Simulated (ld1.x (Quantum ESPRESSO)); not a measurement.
## fluorine TM: all-electron and pseudo phase curves

fluorine (F), norm-conserving Troullier–Martins (Kleinman–Bylander form), made with ld1.x (Quantum ESPRESSO) 7.5 (BP86, scalar-relativistic). Core [He], reference 2s2 2p5. Waves: 2s (bound): rc 0.50 bohr; 2p (bound): rc 1.75 bohr. Local part: all-electron potential smoothed inside 0.55 bohr (lloc = -1). Core correction: Bessel-smoothed model core inside 0.45 bohr.

The phase is arctan(r·u′/u) with u = r·R(r), unwrapped; energies in Ry, scanned from -4 to 5 Ry. A pole is an energy at which the radial function vanishes at the test radius. The pseudo phase is shifted by a multiple of π to meet the all-electron one at the reference energy, and phase errors are pseudo minus all-electron; the curves can meet again beyond the range given. Levels narrower than the energy grid can be missing from the lists of poles.

**Question.** For each channel, where are the poles, and over which energies does the pseudopotential scatter like the atom?

**Answer.**

| channel | radius (bohr) | reference energy (Ry) | poles, all-electron | poles, pseudo | unbroken range about the reference energy with phases within 0.05 rad | phase error 1 Ry above the reference energy (rad) |
| --- | --- | --- | --- | --- | --- | --- |
| s | 1.91 | -2.20 | -1.80 | -1.80 | the whole range | -0.000 |
| p | 1.91 | -0.82 | -0.32 | -0.32 | below 2.0 | +0.005 |

Phases in the p channel:

```json
{"E (Ry)": "-4.00", "all-electron": "1.296", "pseudo": "1.297"}
{"E (Ry)": "-3.52", "all-electron": "1.274", "pseudo": "1.274"}
{"E (Ry)": "-3.04", "all-electron": "1.243", "pseudo": "1.244"}
{"E (Ry)": "-2.56", "all-electron": "1.198", "pseudo": "1.200"}
{"E (Ry)": "-2.08", "all-electron": "1.122", "pseudo": "1.124"}
{"E (Ry)": "-1.60", "all-electron": "0.947", "pseudo": "0.950"}
{"E (Ry)": "-1.12", "all-electron": "0.143", "pseudo": "0.148"}
{"E (Ry)": "-0.64", "all-electron": "-1.334", "pseudo": "-1.333"}
{"E (Ry)": "-0.16", "all-electron": "-1.637", "pseudo": "-1.633"}
{"E (Ry)": "0.32", "all-electron": "-1.760", "pseudo": "-1.753"}
{"E (Ry)": "0.80", "all-electron": "-1.849", "pseudo": "-1.837"}
{"E (Ry)": "1.28", "all-electron": "-1.938", "pseudo": "-1.919"}
{"E (Ry)": "1.76", "all-electron": "-2.053", "pseudo": "-2.016"}
{"E (Ry)": "2.24", "all-electron": "-2.225", "pseudo": "-2.153"}
{"E (Ry)": "2.72", "all-electron": "-2.528", "pseudo": "-2.372"}
{"E (Ry)": "3.20", "all-electron": "-3.064", "pseudo": "-2.753"}
{"E (Ry)": "3.68", "all-electron": "-3.688", "pseudo": "-3.322"}
{"E (Ry)": "4.16", "all-electron": "-4.089", "pseudo": "-3.834"}
{"E (Ry)": "4.64", "all-electron": "-4.305", "pseudo": "-4.142"}
```

Cost: the run behind this took 0.78 s of wall time on one thread (processor not recorded).
